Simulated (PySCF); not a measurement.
4-tert-butylpyridine (C9H13N), SMILES CC(C)(C)c1ccncc1. Atoms are numbered in the order given.

```xyz
23

C      1.4155    -2.0454     0.0000
C      0.0066    -1.4523     0.0000
C     -0.7310    -1.9407    -1.2552
C     -0.7310    -1.9407     1.2552
C      0.0285     0.0747     0.0000
C      1.2052     0.8281     0.0000
C      1.1334     2.2223     0.0000
N     -0.0045     2.9067     0.0000
C     -1.1307     2.1960     0.0000
C     -1.1678     0.8053     0.0000
H      1.9858    -1.7443    -0.8920
H      1.9858    -1.7443     0.8920
H      1.3557    -3.1442     0.0000
H     -1.7681    -1.5759    -1.2878
H     -0.7619    -3.0415    -1.2749
H     -0.2240    -1.5957    -2.1692
H     -0.7619    -3.0415     1.2749
H     -1.7681    -1.5759     1.2878
H     -0.2240    -1.5957     2.1692
H      2.1850     0.3498     0.0000
H      2.0582     2.8118     0.0000
H     -2.0675     2.7659     0.0000
H     -2.1360     0.2994     0.0000
```
Charge 0, spin multiplicity 1.

The structure is a stationary point at PBE0-D3(BJ)/def2-SVP.

These are B3LYP/def2-SVP (PySCF) values and carry that method's errors.

Atomic charges (e):

```
atom  meta-Löwdin  Mulliken    IAO
----  -----------  --------  -----
C1          -0.28      0.09  -0.38
C2           0.07     -0.26   0.05
C3          -0.27      0.08  -0.37
C4          -0.27      0.08  -0.37
C5           0.04      0.10   0.04
C6          -0.14     -0.04  -0.18
C7           0.02      0.04   0.00
N8          -0.25     -0.09  -0.28
C9           0.02      0.03   0.00
C10         -0.14     -0.05  -0.18
H11          0.09      0.01   0.12
H12          0.09      0.01   0.12
H13          0.09      0.00   0.13
H14          0.09      0.00   0.12
H15          0.09      0.00   0.12
H16          0.09      0.01   0.13
H17          0.09      0.00   0.12
H18          0.09      0.00   0.12
H19          0.09      0.01   0.13
H20          0.10     -0.02   0.14
H21          0.10     -0.01   0.14
H22          0.10     -0.01   0.14
H23          0.10     -0.02   0.13
```

Computed Mayer and Wiberg (Löwdin basis) orders of the bonds:
| bond | Mayer | Wiberg |
|---|---|---|
| C1–C2 | 1.09 | 1.02 |
| C2–C3 | 1.04 | 1.01 |
| C2–C4 | 1.04 | 1.01 |
| C2–C5 | 0.94 | 0.98 |
| C5–C6 | 1.45 | 1.43 |
| C6–C7 | 1.36 | 1.46 |
| C7–N8 | 1.55 | 1.62 |
| N8–C9 | 1.53 | 1.60 |
| C5–C10 | 1.39 | 1.40 |
| C9–C10 | 1.40 | 1.48 |
| C1–H11 | 0.95 | 0.95 |
| C1–H12 | 0.95 | 0.95 |
| C1–H13 | 0.96 | 0.95 |
| C3–H14 | 0.96 | 0.95 |
| C3–H15 | 0.96 | 0.95 |
| C3–H16 | 0.96 | 0.96 |
| C4–H17 | 0.96 | 0.95 |
| C4–H18 | 0.96 | 0.95 |
| C4–H19 | 0.96 | 0.96 |
| C6–H20 | 0.96 | 0.92 |
| C7–H21 | 0.97 | 0.94 |
| C9–H22 | 0.97 | 0.94 |
| C10–H23 | 0.97 | 0.92 |
